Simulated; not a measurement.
Reactions of `C=C[Si](N)(N)Cl`.

Calculated with an electronic-structure code (gas phase, PBE0-D4/def2-TZVP geometries, no zero-point term in ΔE). CBS: MP2 limit from def2 TZ/QZ plus the TZ coupled-cluster correction, frozen cores. This one scheme is used for every species. One conformer a species, not always the lowest.

Order these by ΔE at CCSD(T)/CBS, lowest first. (An estimate is asked.)
A. `C=C[Si](N)(N)Cl` + H₂O → `N[Si](N)(O)Cl` + `C=C`
B. `C=C[Si](N)(N)Cl` + `[NH2][Al]([F])[F]` → `N[Si](N)(N)Cl` + `C=[CH][Al]([F])[F]`
C. `C=C[Si](N)(N)Cl` + `CB(O)CO` → `C=C[Si](N)(O)Cl` + `CB(O)CN`
D. `C=C[Si](N)(N)Cl` + `C=CCN[SiH3]` → `C=CCN([SiH3])C=C` + `N[SiH](N)Cl`
E. `C=C[Si](N)(N)Cl` + `[SiH3]O[SiH2][SiH3]` → `N[Si](N)([SiH3])Cl` + `C=C[SiH2]O[SiH3]`

A (-104.9 kJ/mol), C (-55.4 kJ/mol), E (+2.4 kJ/mol), B (+25.8 kJ/mol), D (+36.5 kJ/mol).

Largest T1 diagnostic: 0.013, for `C=[CH][Al]([F])[F]`.

Wall-clock times of runs on species here: PBE0-D4/def2-TZVP vibrational analysis (11 runs), 0.8 s to 4.2 min each. They ran on 2 to 4 threads of various AMD EPYC and Arm Neoverse processors (where recorded). Some shared hosts; development build.
